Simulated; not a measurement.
Four-centre ligand exchange

Start structure (C2H9AlClN, singlet), relaxed at PBE0-D4/def2-TZVP:

```json
{"atom": "Al1", "x (Å)": "0.1467", "y (Å)": "-0.3036", "z (Å)": "0.4179"}
{"atom": "C2", "x (Å)": "-0.1971", "y (Å)": "1.3998", "z (Å)": "1.3270"}
{"atom": "C3", "x (Å)": "-1.3147", "y (Å)": "-1.3910", "z (Å)": "-0.3089"}
{"atom": "Cl4", "x (Å)": "1.7864", "y (Å)": "-1.4478", "z (Å)": "1.2493"}
{"atom": "H5", "x (Å)": "2.0023", "y (Å)": "0.7844", "z (Å)": "-0.9907"}
{"atom": "N6", "x (Å)": "1.1687", "y (Å)": "0.2728", "z (Å)": "-1.2639"}
{"atom": "H7", "x (Å)": "-0.8584", "y (Å)": "2.0567", "z (Å)": "0.7505"}
{"atom": "H8", "x (Å)": "0.7213", "y (Å)": "1.9567", "z (Å)": "1.5398"}
{"atom": "H9", "x (Å)": "-0.6884", "y (Å)": "1.2324", "z (Å)": "2.2910"}
{"atom": "H10", "x (Å)": "-0.9554", "y (Å)": "-2.2283", "z (Å)": "-0.9161"}
{"atom": "H11", "x (Å)": "-1.9118", "y (Å)": "-1.8274", "z (Å)": "0.4984"}
{"atom": "H12", "x (Å)": "-2.0060", "y (Å)": "-0.8055", "z (Å)": "-0.9258"}
{"atom": "H13", "x (Å)": "1.4744", "y (Å)": "-0.5534", "z (Å)": "-1.7692"}
{"atom": "H14", "x (Å)": "0.6321", "y (Å)": "0.8544", "z (Å)": "-1.8993"}
```

The step: C₂H₆AlCl ([CH3][Al]([CH3])[Cl]) + NH₃ → CH₅AlClN ([CH3][Al]([NH2])[Cl]) + CH₄; bonds formed: C2–H5; dative contacts that become bonds: Al1–N6; bonds broken: Al1–C2, H5–N6. Basis: def2-TZVPP and def2-QZVPP; cores frozen in the correlated methods. Extrapolation: Hartree–Fock as exp(−7.88 √X), correlation as X^−2.97. Energies below are by CCSD(T) at an estimated basis limit (MP2 extrapolated from triple and quadruple zeta, plus CCSD(T) − MP2 in triple zeta).

Problem. What are the electronic barrier and the energy of the step, from the start structure to the end structure? (To be estimated.)

Solution. The calculation gives: Barrier 149.4 kJ/mol; step energy 16.4 kJ/mol (uphill); reverse barrier, their difference, 133.0 kJ/mol. Barrier and step energy count from the start structure, the reverse barrier from the end structure.

The saddle point: One imaginary mode of 1420i cm⁻¹.
```tsv
pair	start (Å)	saddle (Å)	end (Å)
Al1–N6	2.05	1.90	1.76
C2–H5	3.25	1.42	1.09
Al1–C2	1.96	2.15	3.27
H5–N6	1.02	1.35	3.00
```

Zero-point energy (harmonic, PBE0-D4): ZPE is 293.1 kJ/mol at the start and 278.9 kJ/mol at the saddle, so the barrier goes from 149.4 to 135.1 kJ/mol.

No T1 diagnostic of these runs exceeds 0.010.

The step is the kind of exchange with an N–H group that builds nitride films in atomic layer and chemical vapour deposition.

Labels in which every atom is bracketed show which atoms are joined, not bond orders.

For scale, one of the runs: CCSD(T)/def2-TZVPP, 303 basis functions, launched by `dft run in.yaml --threads 8 --pin off --events-out ev --progress --plain --max-ram 19148MiB`. Time: 55 s of wall clock on 8 CPU threads of an Intel Xeon 6975P-C; the host was shared. Peak host memory: 11 GiB.
